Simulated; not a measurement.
Values are calculated unless marked as measured or tabulated.
Be II, configuration [He] 2s1. Code: a radial shooting solver on a logarithmic mesh with Libxc functionals. Model: scalar-relativistic Kohn-Sham, PBE, spin-polarised, spherical densities, finite nucleus; open shells are filled with parallel spins first; Fermi nuclear charge, rms radius 2.519 fm.

Normalised radial functions P(r) = r R(r), r in bohr:

```
   r/bohr * 1s up, o 1s down, + 2s up (the largest magnitude, 1.38, reaches the edge; | marks zero, & curves that meet)
  0.01537                             |+  &
    0.021                             |+    &
  0.02846                             | +    &
  0.03858                             | +       &
  0.05228                             |  +        &
  0.07085                             |   +          &
   0.0968                             |   +              &
   0.1312                             |    +                &
   0.1778                             |     +                  &
    0.241                             |     +                    &
   0.3266                             |    +                     &
   0.4461                             |  +                   &
   0.6046                             +                 &
   0.8195                        +    |           &
    1.111                    +        |     &
    1.505                +            | &
    2.056               +             o*
    2.787                  +          &
    3.777                       +     &
    5.119                           + &
    6.937                            +&
```

1s up: eigenvalue -117.82 eV, 0 radial nodes, <r> = 0.420 bohr, 90 % of the charge inside 0.757 bohr. 1s down: eigenvalue -117.31 eV, 0 radial nodes, <r> = 0.420 bohr, 90 % of the charge inside 0.757 bohr. 2s up: eigenvalue -14.474 eV, 1 radial node at r = 0.589 bohr, <r> = 2.25 bohr, 90 % of the charge inside 3.48 bohr.

Run time: the run behind this took 0.04 s (wall time) on one thread (processor not recorded).
